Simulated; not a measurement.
The numbers below are computed, except where a source is named.
Problem. The francium ion Fr75+, 12 electrons, occupied as [He] 2s1.75 2p6 3s2 3d0.25 (fractional occupations, a model configuration). Code: a radial shooting solver on a logarithmic mesh with Libxc functionals. Model: scalar-relativistic Kohn-Sham, SCAN, spin-polarised, spherical densities, finite nucleus; open shells are filled with parallel spins first (spin-orbit coupling, left out, can overturn this in heavy ions); meta-GGA in the generalised Kohn-Sham scheme; Fermi nuclear charge, rms radius 5.6951 fm. Some entries of the table are withheld. Estimate them.

orbital  occ.  eigenvalue (hartree)  <1/r> (bohr^-1)
1s up       1             -3994.293            111.4
1s down     1             -3994.021            111.4
2s up       1             -935.3277            26.60
2s down  0.75             -934.8645            26.61
2p up       3                   (1)            22.82
2p down     3                   (2)            22.83
3s up       1             -382.5017              (3)
3s down     1             -382.2441              (4)
3d up    0.25             -330.7379            9.004

Solution. 
(1) 2p up eigenvalue (hartree): -831.2643
(2) 2p down eigenvalue (hartree): -830.8459
(3) 3s up <1/r> (bohr^-1): 10.69
(4) 3s down <1/r> (bohr^-1): 10.69

The run behind this took 0.11 s (wall time) on one thread (processor not recorded).
